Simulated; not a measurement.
The numbers below are computed, except where a source is named.
All-electron atom: the lanthanum ion La+ in [Xe] 5d2.

Code: a radial shooting solver on a logarithmic mesh with Libxc functionals. Model: Dirac Kohn-Sham, PBE, spin-unpolarised, spherical densities, finite nucleus; open shells fill j = l - 1/2 first; Fermi nuclear charge, rms radius 4.855 fm.

Energy parts (hartree):
| part | energy |
|---|---|
| total | -8496.9185 |
| kinetic | 9092.2753 |
| electron-nucleus | -20664.0211 |
| Hartree | 3278.6788 |
| exchange-correlation | -203.8515 |

Orbitals (lengths in bohr, moments of r in powers of bohr; <r^-3> diverges for s and p1/2):
\begin{tabular}{lrrrrr}
orbital & occ. & eigenvalue (hartree) & <r^-3> & <1/r> & <r^4> \\ \hline
1s1/2 & 2 & -1422.904 & - & 62.01 & 1.918e-06 \\
2s1/2 & 2 & -226.5337 & - & 14.59 & 0.0003178 \\
2p1/2 & 2 & -213.6599 & - & 14.57 & 0.0002005 \\
2p3/2 & 4 & -198.4779 & 6682 & 13.25 & 0.0002480 \\
3s1/2 & 2 & -48.55728 & - & 5.254 & 0.01308 \\
3p1/2 & 2 & -43.12805 & - & 5.166 & 0.01223 \\
3p3/2 & 4 & -40.16911 & 1336 & 4.837 & 0.01438 \\
3d3/2 & 4 & -30.65731 & 218.0 & 4.700 & 0.01114 \\
3d5/2 & 6 & -30.02431 & 198.9 & 4.616 & 0.01171 \\
4s1/2 & 2 & -9.91179 & - & 2.171 & 0.3393 \\
4p1/2 & 2 & -7.91377 & - & 2.067 & 0.4008 \\
4p3/2 & 4 & -7.28438 & 285.2 & 1.960 & 0.4683 \\
4d3/2 & 4 & -4.00844 & 38.39 & 1.741 & 0.7395 \\
4d5/2 & 6 & -3.89916 & 34.73 & 1.715 & 0.7776 \\
5s1/2 & 2 & -1.56394 & - & 0.8494 & 11.13 \\
5p1/2 & 2 & -1.02643 & - & 0.7471 & 18.94 \\
5p3/2 & 4 & -0.93597 & 40.61 & 0.7089 & 22.79 \\
5d3/2 & 2 & -0.26539 & 2.526 & 0.4537 & 176.3 \\
5d5/2 & 0 & -0.25837 & 2.246 & 0.4450 & 189.9 \\
\end{tabular}

The highest occupied level is 5d3/2 at -7.222 eV. For comparison, the ionisation energy in NIST's Atomic Spectra Database is 11.185 eV (measured). In exact Kohn-Sham theory the highest level is minus the ionisation energy, but local and semilocal functionals leave it too shallow, through self-interaction and a potential that decays too fast; potentials with the right tail come closer. Summed over all electrons, <r^2> = 60.17 bohr^2, which gives a Langevin (diamagnetic) susceptibility term of -47.7 x 10^-6 cm^3/mol.

Beside tabulated values, note that spin-unpolarised runs miss the spin-polarisation part of the exchange energy of open shells.

The calculation behind this needed 0.14 s on one thread (processor not recorded).
